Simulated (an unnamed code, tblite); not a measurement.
Cost and result up the ladder for AlEt2(OiPr) (C₇H₁₇AlO) (26 atoms). Charge 0, multiplicity 1. Geometry: PBE-D4/def2-SVP.

```xyz
26

Al   -0.963   -0.119    0.424
C    -1.240    1.832    0.618
C    -0.049    2.799    0.561
H    -1.801    1.963    1.573
H    -1.988    2.102   -0.166
H    -0.358    3.861    0.672
H     0.691    2.594    1.363
H     0.500    2.725   -0.401
C    -2.336   -1.400    1.028
C    -2.048   -2.889    0.781
H    -3.300   -1.102    0.550
H    -2.512   -1.210    2.114
H    -2.864   -3.548    1.149
H    -1.911   -3.107   -0.299
H    -1.112   -3.214    1.283
O     0.414   -0.865   -0.293
C     1.653   -0.640   -0.921
C     2.655   -0.008    0.050
C     1.482    0.190   -2.197
H     2.054   -1.640   -1.219
H     2.324    1.009    0.346
H     3.662    0.078   -0.408
H     2.744   -0.626    0.966
H     0.745   -0.288   -2.873
H     1.119    1.211   -1.954
H     2.440    0.290   -2.747
```

The unnamed code on 2 threads of AMD EPYC 7R13 on a shared host and a share (18 GiB) of an NVIDIA H100 80GB HBM3; xTB runs through tblite. Times are rough, summed over both states, and most runs start from the orbitals of an earlier one. PBE0-D4/def2-TZVP serves as the yardstick here, not as an exact answer. The other state is a triplet.

The xTB rows come from tblite.

xTB has no spin-polarisation term.

```tsv
level	functions	vertical triplet (eV)	difference from PBE0-D4/def2-TZVP (eV)
PBE-D4/def2-TZVP	387	4.61	-0.49
GFN2-xTB	58	4.07	-1.03
r2SCAN-D4/def2-TZVP (with forces)	387	4.78	-0.32
PBE0-D4/def2-TZVP (with forces)	387	5.10	0.00
GFN1-xTB	75	4.69	-0.41
```

Q: Estimate how long each takes.

A: PBE-D4/def2-TZVP 6.7 s; r2SCAN-D4/def2-TZVP (with forces) 9.4 s; PBE0-D4/def2-TZVP (with forces) 13 s. On shared hardware such times vary by a factor of up to 3.
